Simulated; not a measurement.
A set of 12 reactions (hydrolysis), with CCSD(T)/CBS values in kJ/mol:

```json
{"reaction": "`O[B-]1(Cl)OC=CC=[O+]1` + H₂O → `OB(O)Cl` + `O=C/C=C\\O`", "ΔE": "-0.5"}
{"reaction": "`C=CSC(F)(F)F` + H₂O → `OC(F)(F)F` + `C=CS`", "ΔE": "-29.1"}
{"reaction": "`O[SiH2][SnH2][Cl]` + H₂O → `[OH][SnH2][Cl]` + `O[SiH3]`", "ΔE": "6.8"}
{"reaction": "`C=C=C(F)CC` + H₂O → `C=C=C(O)F` + `CC`", "ΔE": "48.2"}
{"reaction": "`ClBCCl` + H₂O → `OCBCl` + HCl", "ΔE": "29.4"}
{"reaction": "`FC#C[SiH3]` + H₂O → `OC#C[SiH3]` + H–F", "ΔE": "-44.0"}
{"reaction": "`[SiH3][SiH2][GeH2][SiH2][GeH3]` + H₂O → `O[SiH2][SiH3]` + `[GeH3][SiH2][GeH3]`", "ΔE": "-38.9"}
{"reaction": "`C[N]([GeH3])[SiH](O)F` + H₂O → `O[SiH](O)F` + `C[NH][GeH3]`", "ΔE": "-29.9"}
{"reaction": "`[OH][AlH][Zn][F]` + H₂O → `[OH][AlH][OH]` + `[F][ZnH]`", "ΔE": "-94.2"}
{"reaction": "`N[SiH](O)BO` + H₂O → `N[SiH](O)O` + `BO`", "ΔE": "-148.1"}
{"reaction": "`N[CH2][GaH][OH]` + H₂O → `[OH][GaH][OH]` + CH₃NH₂", "ΔE": "-91.0"}
{"reaction": "`[SiH3][NH][AlH][Cl]` + H₂O → `[OH][AlH][Cl]` + `N[SiH3]`", "ΔE": "-31.9"}
```

Computed with an electronic-structure code on PBE0-D4/def2-TZVP structures; ΔE is electronic, products minus reactants. CBS: MP2 limit from def2 TZ/QZ plus the TZ coupled-cluster correction, frozen cores. This one scheme is used for every species. DFT in def2-TZVPP. B3LYP here is the variant with VWN-RPA as its local correlation; programs differ in this. def2 core potentials past Kr. For Ga, Ge, Sn outer-core shells are correlated without core-valence functions, which leaves a few kJ/mol of doubt a bond. Scalar relativity is left out up to krypton. One conformer a species, not always the lowest.

Q: Give the mean, mean absolute and largest difference (level minus CCSD(T)/CBS, kJ/mol) for: PBE-D4, ωB97X-V, PBE, r2SCAN, B3LYP, HF/def2-TZVPP, MP2/def2-TZVPP, SCS-MP2/def2-TZVPP, CCSD/def2-TZVPP, CCSD(T)/def2-TZVPP, HF/def2-QZVPP, MP2/def2-QZVPP, MP2/CBS(def2), CCSD/CBS(def2). (Estimate.)

A: Computed: 
```csv
level,mean,mean absolute,largest
PBE-D4,1.8,8.6,-18.0
ωB97X-V,-6.0,6.5,-14.1
PBE,-3.0,9.6,-22.5
r2SCAN,-7.4,7.5,-19.7
B3LYP,-11.9,12.3,-24.4
HF/def2-TZVPP,-20.5,20.8,-42.1
MP2/def2-TZVPP,-4.0,4.6,-14.9
SCS-MP2/def2-TZVPP,-7.7,7.7,-15.0
CCSD/def2-TZVPP,-6.2,6.4,-14.6
CCSD(T)/def2-TZVPP,-4.0,4.1,-9.4
HF/def2-QZVPP,-20.9,21.3,-44.5
MP2/def2-QZVPP,-1.9,3.5,-10.5
MP2/CBS(def2),0.0,3.4,-7.1
CCSD/CBS(def2),-2.2,2.3,-5.4
```

The largest T1 diagnostic in the set is 0.018, for `O=C/C=C\O` (customary mark 0.02).

CCSD(T)/CBS is a level of theory with its own doubt, and the functionals carry their triple-zeta basis error, so these figures describe this set and don't rank the functionals.

Wall times of runs on species here (2 to 17 atoms): PBE-D4/def2-TZVPP single point (37 runs), 0.2 to 11 s each on 2 to 8 threads, plus one NVIDIA H100 GPU for 2 of the runs; wB97X-V/def2-TZVPP single point (37 runs), 0.4 to 28 s each on 2 to 8 threads, plus one NVIDIA H100 GPU for 2 of the runs; CCSD(T)/def2-QZVPP single point (11 runs), 0.75 s to 5.6 min each on 2 to 4 threads, plus one NVIDIA H100 GPU for 2 of the runs; PBE0-D4/def2-TZVP vibrational analysis (30 runs), 0.8 s to 4 min each on 2 to 8 threads. They ran on various AMD EPYC, Arm Neoverse and Intel Xeon processors (where recorded). Some hosts and some GPUs were shared with other jobs. The program was a development build.
